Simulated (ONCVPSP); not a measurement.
Building the ONCV potential for Ta (LDA (Perdew-Wang 92), scalar-relativistic).

ONCVPSP 4.0.1 was run on this input:

```
# ATOM AND REFERENCE CONFIGURATION
# atsym  z   nc   nv     iexc    psfile
  Ta 73.00   10    4  -001012      upf
#
#   n    l    f
    1    0    2.00
    2    0    2.00
    2    1    6.00
    3    0    2.00
    3    1    6.00
    3    2   10.00
    4    0    2.00
    4    1    6.00
    4    2   10.00
    4    3   14.00
    5    0    2.00
    5    1    6.00
    5    2    3.00
    6    0    1.50
#
# PSEUDOPOTENTIAL AND OPTIMIZATION
# lmax
    3
#
#   l,   rc,      ep,       ncon, nbas, qcut
    0    1.70    0.00    4    8    8.40
    1    1.65    0.00    3    6   10.50
    2    1.80    0.00    4    9    5.60
    3    1.65    0.36    3    8    7.50
#
# LOCAL POTENTIAL
# lloc, lpopt,  rc(5),   dvloc0
    4    5    1.35    6.00
#
# VANDERBILT-KLEINMAN-BYLANDER PROJECTORs
# l, nproj, debl
    0    2    3.30
    1    2    3.70
    2    2    1.70
    3    2    1.70
#
# MODEL CORE CHARGE
# icmod, fcfact, rcfact
    3    3.50    1.50
#
# LOG DERIVATIVE ANALYSIS
# epsh1, epsh2, depsh
   -4.00    5.00    0.02
#
# OUTPUT GRID
# rlmax, drl
    6.00    0.01
#
# TEST CONFIGURATIONS
# ncnf
    4
# nvcnf
#   n    l    f
    4
    5    0    2.00
    5    1    6.00
    5    2    3.00
    6    0    2.00
#
    4
    5    0    2.00
    5    1    6.00
    5    2    3.00
    6    0    1.00
#
    4
    5    0    2.00
    5    1    6.00
    5    2    3.00
    6    0    0.00
#
    4
    5    0    2.00
    5    1    6.00
    5    2    4.00
    6    0    0.00
#
```

Command:

```bash
oncvpsp.x < Ta.dat > Ta.out
```

The program printed (shortened: citation, most of the input echo, consistency checks and plot data are left out):

```
ONCVPSP  (Optimized Norm-Conservinng Vanderbilt PSeudopotential)
scalar-relativistic version 4.0.1

#   n    l    f        energy (Ha)
    1    0    2.00    -2.4738993E+03
    2    0    2.00    -4.2519024E+02
    2    1    6.00    -3.7276083E+02
    3    0    2.00    -9.7483077E+01
    3    1    6.00    -8.1891923E+01
    3    2   10.00    -6.3670047E+01
    4    0    2.00    -1.9952344E+01
    4    1    6.00    -1.4835640E+01
    4    2   10.00    -8.2865901E+00
    4    3   14.00    -1.0443154E+00
    5    0    2.00    -2.8180124E+00
    5    1    6.00    -1.5823198E+00
    5    2    3.00    -2.6231385E-01
    6    0    1.50    -3.1845221E-01

Reference configufation results
  iterations    30
  all-electron total energy (Ha)   -1.55952134D+04

Begin loop to  construct optimized pseudo wave functions
and semi-local pseudopoentials for all angular momenta

Calculating optimized projector #   1

 for l=   0

    Fraction of norm inside rc  0.936210
    Optimizing pswf for qcut=   8.40 a_B^-1,  ecut=  35.31 Ha
    Residual kinetic energy error=  1.10D-07 Ha

    Energy error per electron        Cutoff
         Ha          eV             Ha
         0.01000     0.27211       17.67
         0.00100     0.02721       22.63
         0.00010     0.00272       26.68
         0.00001     0.00027       29.93

Calculating optimized projector #   2

 for l=   0

    Fraction of norm inside rc  0.059771
    Optimizing pswf for qcut=   8.40 a_B^-1,  ecut=  35.31 Ha
    Residual kinetic energy error=  1.15D-07 Ha

    Energy error per electron        Cutoff
         Ha          eV             Ha
         0.01000     0.27211       14.25
         0.00100     0.02721       20.65
         0.00010     0.00272       25.51
         0.00001     0.00027       29.49

   Wellstate for l =  1  n =  7
     eigenvalue =   2.1177
     asymptotic potential =   2.6177
     half-point radius =  3.1309

Calculating optimized projector #   1

 for l=   1

    Fraction of norm inside rc  0.806254
    Optimizing pswf for qcut=  10.51 a_B^-1,  ecut=  55.20 Ha
    Residual kinetic energy error=  5.76D-08 Ha

    Energy error per electron        Cutoff
         Ha          eV             Ha
         0.01000     0.27211       20.71
         0.00100     0.02721       28.22
         0.00010     0.00272       33.64
         0.00001     0.00027       37.77

Calculating optimized projector #   2

 for l=   1

    Fraction of norm inside rc  0.082842
    Optimizing pswf for qcut=  10.51 a_B^-1,  ecut=  55.20 Ha
    Residual kinetic energy error=  9.05D-09 Ha

    Energy error per electron        Cutoff
         Ha          eV             Ha
         0.01000     0.27211       20.23
         0.00100     0.02721       29.32
         0.00010     0.00272       36.17
         0.00001     0.00027       41.69

   Wellstate for l =  2  n =  7
     eigenvalue =   1.4377
     asymptotic potential =   1.9377
     half-point radius =  4.5585

Calculating optimized projector #   1

 for l=   2

    Fraction of norm inside rc  0.422952
    Optimizing pswf for qcut=   5.60 a_B^-1,  ecut=  15.69 Ha
    Residual kinetic energy error=  9.38D-05 Ha

    Energy error per electron        Cutoff
         Ha          eV             Ha
         0.01000     0.27211        9.67
         0.00100     0.02721       12.90
         0.00010     0.00272       15.87
         0.00001     0.00027       39.28

Calculating optimized projector #   2

 for l=   2

    Fraction of norm inside rc  0.097025
    Optimizing pswf for qcut=   5.60 a_B^-1,  ecut=  15.69 Ha
    Residual kinetic energy error=  1.53D-04 Ha

    Energy error per electron        Cutoff
         Ha          eV             Ha
         0.01000     0.27211       10.22
         0.00100     0.02721       13.42
         0.00010     0.00272       16.33
         0.00001     0.00027       26.15

   Wellstate for l =  3  n =  5
     eigenvalue =   0.3600
     asymptotic potential =   0.8600
     half-point radius =  5.8061

   Wellstate for l =  3  n =  6
     eigenvalue =   2.0600
     asymptotic potential =   2.5600
     half-point radius =  3.4764

Calculating optimized projector #   1

 for l=   3

    Fraction of norm inside rc  0.014939
    Optimizing pswf for qcut=   7.49 a_B^-1,  ecut=  28.08 Ha
    Residual kinetic energy error=  7.98D-05 Ha

    Energy error per electron        Cutoff
         Ha          eV             Ha
         0.01000     0.27211       12.28
         0.00100     0.02721       21.46
         0.00010     0.00272       27.48
         0.00001     0.00027      107.68

Calculating optimized projector #   2

 for l=   3

    Fraction of norm inside rc  0.164263
    Optimizing pswf for qcut=   7.49 a_B^-1,  ecut=  28.08 Ha
    Residual kinetic energy error=  2.87D-02 Ha

    Energy error per electron        Cutoff
         Ha          eV             Ha
         0.01000     0.27211       46.79
         0.00100     0.02721      141.51

Construct Vanderbilt / Kleinmman-Bylander projectors

B matrix Hermiticity error, ll=   0
   1   2    3.2864E-04

  Orthonormal projector coefficients  1.0022E+01 -7.6388E-01

B matrix Hermiticity error, ll=   1
   1   2   -5.1840E-04

  Orthonormal projector coefficients  7.2372E+00 -6.7901E-01

B matrix Hermiticity error, ll=   2
   1   2   -1.3469E-04

  Orthonormal projector coefficients -4.7788E-01  4.3346E-01

B matrix Hermiticity error, ll=   3
   1   2    4.8081E-05

  Orthonormal projector coefficients -1.6398E+01  7.3387E+00

Model core correction analysis
  based on d2Exc/dn_idn_j

d2excae - all-electron derivatives

   -2.519449D-02   -2.237266D-02   -1.000215D-02   -2.098292D-03
   -2.237265D-02   -2.258972D-02   -1.341775D-02   -3.636723D-03
   -1.000215D-02   -1.341768D-02   -1.762910D-02   -1.485489D-02
   -2.098260D-03   -3.636480D-03   -1.485143D-02   -2.509555D-02

d2excps - pseudofunction derivatives with no core correction

   -4.595040D-02   -3.551896D-02   -1.368703D-02   -3.878394D-03
   -3.552015D-02   -3.238532D-02   -1.670060D-02   -4.695540D-03
   -1.368750D-02   -1.670074D-02   -1.920845D-02   -1.533105D-02
   -3.878716D-03   -4.695350D-03   -1.532757D-02   -2.548011D-02

rms 2nd derivative error    7.635591E-03

rmatch, rhocmatch    0.9773    9.2315

Teter function model core charge with specified parameters

d2excps - pseudofunction derivatives with core correction

   -2.812263D-02   -2.395745D-02   -1.037171D-02   -2.499104D-03
   -2.395747D-02   -2.363808D-02   -1.371223D-02   -3.904746D-03
   -1.037169D-02   -1.371211D-02   -1.786242D-02   -1.509796D-02
   -2.499077D-03   -3.904491D-03   -1.509446D-02   -2.533240D-02

rms 2nd derivative error    9.948777E-04

Pseudoatom total energy  -58.574237

Diagnostic tests using Vanderbilt-Kleinman-Bylander pseudopotentials
  1 or more projectors used as specified by nproj input data

   l    rcore       rmatch      e in        delta e   norm test  slope test

   0   1.7047202   1.7564792  -2.8180124  -0.0000002   1.0002219   1.0002149
   0   1.7047202   1.7564792  -0.3184522   0.0000042   1.0000403   1.0000362

   1   1.6544864   1.7047202  -1.5823198  -0.0000092   1.0001435   1.0001549
   1   1.6544864   1.7047202   2.1176802   0.0000724   1.0003549   1.0003549

   2   1.8098097   1.8647594  -0.2623139   0.0000034   1.0000593   1.0000770
   2   1.8098097   1.8647594   1.4376862   0.0000096   1.0002823   1.0002823

   3   1.6544864   1.7047202   0.3600000  -0.0007701   1.0177182   1.0177182
run_diag: lschvkbbe ERROR   2   4   3  60  2.05999999E+00  1.80399999E+00
   3   1.6544864   1.7047202   2.0600000  -0.2560000   3.6608892  11.7358169

 Testing for bound ghosts
   n   l    E NL Schr. Eq   E Basis Diag.   E Cutoff

   1   0       -2.818013       -2.818010     90.95
   2   0       -0.318448       -0.269444     90.95

   2   1       -1.582329       -1.582246     56.71

   3   2       -0.262310       -0.254473    135.05

 Testing for highly-localized positive-energy ghosts
       l    <radius>/rc     E Basis Diag.   E Cutoff

       3        0.498652        0.262539    140.36  WARNING - GHOST(+)

Test configuration 0

   n   l     f        eae           eps        diff
   1   0  2.0000-2473.89926928
   2   0  2.0000 -425.19024323
   2   1  6.0000 -372.76083453
   3   0  2.0000  -97.48307717
   3   1  6.0000  -81.89192333
   3   2 10.0000  -63.67004716
   4   0  2.0000  -19.95234426
   4   1  6.0000  -14.83564006
   4   2 10.0000   -8.28659006
   4   3 14.0000   -1.04431537
   5   0  2.0000   -2.81801241   -2.81801266   -2.43D-07
   5   1  6.0000   -1.58231977   -1.58232899   -9.21D-06
   5   2  3.0000   -0.26231385   -0.26231042    3.43D-06
   6   0  1.5000   -0.31845221   -0.31844799    4.22D-06

    Total energies and differences
      AE_ref= -1.55952134D+04  AE_tst= -1.55952134D+04  dif=  0.00D+00
      PS_ref= -5.85742370D+01  PS_tst= -5.85742370D+01  dif= -7.11D-15
      PSP excitation error=  7.11D-15

Test configuration 1

   n   l     f        eae           eps        diff
   1   0  2.0000-2473.77031256
   2   0  2.0000 -425.06208905
   2   1  6.0000 -372.63264963
   3   0  2.0000  -97.35483788
   3   1  6.0000  -81.76368361
   3   2 10.0000  -63.54186609
   4   0  2.0000  -19.82407657
   4   1  6.0000  -14.70738333
   4   2 10.0000   -8.15837441
   4   3 14.0000   -0.91612882
   5   0  2.0000   -2.68982487   -2.68959882    2.26D-04
   5   1  6.0000   -1.45389064   -1.45384538    4.53D-05
   5   2  3.0000   -0.13900802   -0.13904347   -3.54D-05
   6   0  2.0000   -0.20626629   -0.20626881   -2.52D-06

    Total energies and differences
      AE_ref= -1.55952134D+04  AE_tst= -1.55953442D+04  dif= -1.31D-01
      PS_ref= -5.85742370D+01  PS_tst= -5.87050936D+01  dif= -1.31D-01
      PSP excitation error=  4.75D-05

Test configuration 2

   n   l     f        eae           eps        diff
   1   0  2.0000-2474.04028140
   2   0  2.0000 -425.33030804
   2   1  6.0000 -372.90093880
   3   0  2.0000  -97.62313853
   3   1  6.0000  -82.03198611
   3   2 10.0000  -63.81005602
   4   0  2.0000  -20.09243828
   4   1  6.0000  -14.97572689
   4   2 10.0000   -8.42663470
   4   3 14.0000   -1.18428729
   5   0  2.0000   -2.95784342   -2.95822178   -3.78D-04
   5   1  6.0000   -1.72213146   -1.72227485   -1.43D-04
   5   2  3.0000   -0.39533187   -0.39528388    4.80D-05
   6   0  1.0000   -0.43753262   -0.43750536    2.73D-05

    Total energies and differences
      AE_ref= -1.55952134D+04  AE_tst= -1.55950247D+04  dif=  1.89D-01
      PS_ref= -5.85742370D+01  PS_tst= -5.83855012D+01  dif=  1.89D-01
      PSP excitation error= -5.51D-05

Test configuration 3

   n   l     f        eae           eps        diff
   1   0  2.0000-2474.35260788
   2   0  2.0000 -425.64023169
   2   1  6.0000 -373.21097073
   3   0  2.0000  -97.93277729
   3   1  6.0000  -82.34163088
   3   2 10.0000  -64.11960479
   4   0  2.0000  -20.40215602
   4   1  6.0000  -15.28544159
   4   2 10.0000   -8.73625985
   4   3 14.0000   -1.49362762
   5   0  2.0000   -3.26645362   -3.26809345   -1.64D-03
   5   1  6.0000   -2.02985650   -2.03053567   -6.79D-04
   5   2  3.0000   -0.68465087   -0.68449502    1.56D-04

    Total energies and differences
      AE_ref= -1.55952134D+04  AE_tst= -1.55944624D+04  dif=  7.51D-01
      PS_ref= -5.85742370D+01  PS_tst= -5.78231104D+01  dif=  7.51D-01
      PSP excitation error= -1.51D-04

Test configuration 4

   n   l     f        eae           eps        diff
   1   0  2.0000-2473.96110248
   2   0  2.0000 -425.24756238
   2   1  6.0000 -372.81831965
   3   0  2.0000  -97.54155973
   3   1  6.0000  -81.95040270
   3   2 10.0000  -63.72809528
   4   0  2.0000  -20.01063790
   4   1  6.0000  -14.89377128
   4   2 10.0000   -8.34436672
   4   3 14.0000   -1.10212970
   5   0  2.0000   -2.87635083   -2.87619609    1.55D-04
   5   1  6.0000   -1.64579755   -1.64516108    6.36D-04
   5   2  4.0000   -0.34360081   -0.34326246    3.38D-04

    Total energies and differences
      AE_ref= -1.55952134D+04  AE_tst= -1.55949711D+04  dif=  2.42D-01
      PS_ref= -5.85742370D+01  PS_tst= -5.83314876D+01  dif=  2.43D-01
      PSP excitation error= -4.40D-04
```

The run took about 5.3 s on one core of a shared server CPU.
